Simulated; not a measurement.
Mg IV, 9 electrons, occupied as [He] 2s2 2p5. All-electron calculation, Dirac Kohn-Sham, PBEsol, spin-unpolarised, spherical densities, finite nucleus; open shells fill j = l - 1/2 first; Fermi nuclear charge, rms radius 3.057 fm. Program: a radial shooting solver on a logarithmic mesh with Libxc functionals.

Normalised radial functions P(r) = r R(r) (large component), r in bohr:

r         1s1/2
0.01143  0.8056
0.01397  0.9538
0.01706  1.1218
0.02083  1.3086
0.02565  1.5199
0.03133  1.7336
0.03827  1.9482
0.04674  2.1503
0.05709  2.3221
0.06973  2.4421
0.08585  2.4870
0.1049   2.4320
0.1281   2.2682
0.1564   1.9975
0.1911   1.6414
0.2334   1.2407
0.2873   0.8335
0.3509   0.5023
0.4286   0.2612
0.5236   0.1137
0.6395   0.0399
0.7873   0.0102
0.9616   0.0020
1.175    0.0003
1.435    0.0000
1.752    0.0000
2.14     0.0000

1s1/2: eigenvalue -1313.9 eV, 0 radial nodes, <r> = 0.131 bohr, 90 % of the charge inside 0.234 bohr.

Cost: the run behind this took 0.06 s of wall time on one thread (processor not recorded).
